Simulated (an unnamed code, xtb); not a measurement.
PBE against CCSD(T) for CHF, multiplicity 1. Each level is taken at its own relaxed geometries (xtb for GFN1-xTB, GFN2-xTB; the unnamed code for the rest; where no basis is named, def2-TZVP; correlated levels with the program's default frozen cores; DFT functionals carry a dispersion term only where D3 is named; B3LYP without a tag has the VWN-RPA local term).

The structure compared is the lowest at CCSD(T) among those that both levels reach and that pass the checks made (modes over 15 cm⁻¹, clear bonding, no singlet with degenerate open orbitals and, where defined, T1 under 0.022 for singlets or 0.03 for open shells and <S²> within 0.1 of the pure value). Its geometry at CCSD(T):

```xyz
3

C      0.4361     0.0000     0.1259
H     -0.3946     0.0000     0.8842
F     -0.2197     0.0000    -1.0101
```
Charge 0, spin multiplicity 1.

```csv
quantity,GFN1-xTB,GFN2-xTB,B3LYP/6-31G*,PBE,CAM-B3LYP,CCSD(T),PBE − CCSD(T)
mean C–H bond (Å),1.115,1.114,1.132,1.140,1.120,1.125,+0.015
mean F–C bond (Å),1.290,1.299,1.316,1.320,1.302,1.312,+0.009
highest mode (cm⁻¹),2882,2760,2737,2638,2816,2781,-143
harmonic zero-point energy (kcal/mol),7.94,7.62,7.76,7.43,7.88,7.79,-0.36
```

The ab initio and DFT runs are restricted. Only some starts were tried; other isomers or loose complexes may lie lower. Modes are matched by rank, not by symmetry. 

CCSD(T) is a level with limits of its own, so these are differences from it and not errors. Differences are taken before rounding.
The multiplicity was held at 1; other spin states were not compared, and one may lie lower.
CCSD(T): The log notes that the restricted HF determinant, a minimum among restricted ones, is lowered by spin polarisation, as is common in HF with low-lying triplets, stretched bonds or diradicals.
Bonds are judged by distance (1.2 times the sum of covalent radii, 1.32 for bridging hydrogen, 1.5 where pieces are held stiffly; atoms across a flat four-ring of two O, N, S or halogen bridges, and doubly bridged s-block atoms, are not joined).
